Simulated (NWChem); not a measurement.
|  | SMILES | formula | geometry optimised at |
|---|---|---|---|
| A | [SH][GaH2] | GaH3S | PBE0/def2-SVP |
| B | CC(=O)[SiH3] | C2H6OSi | PBE0/def2-SVP |
| C | CC1(Cl)CC1 | C4H7Cl | PBE0/def2-SVP |
| D | [NH]=[W]([OH])([F])=[S] | WNH2SOF | PBE0/def2-SVP |

Rank by dipole moment, lowest first, as NWChem gives it at revPBE/def2-SVP; def2 core potentials past Kr. Flexible species stand in one conformer each, which need not be the lowest.

A (1.07 D), C (1.73 D), B (2.14 D), D (3.63 D)
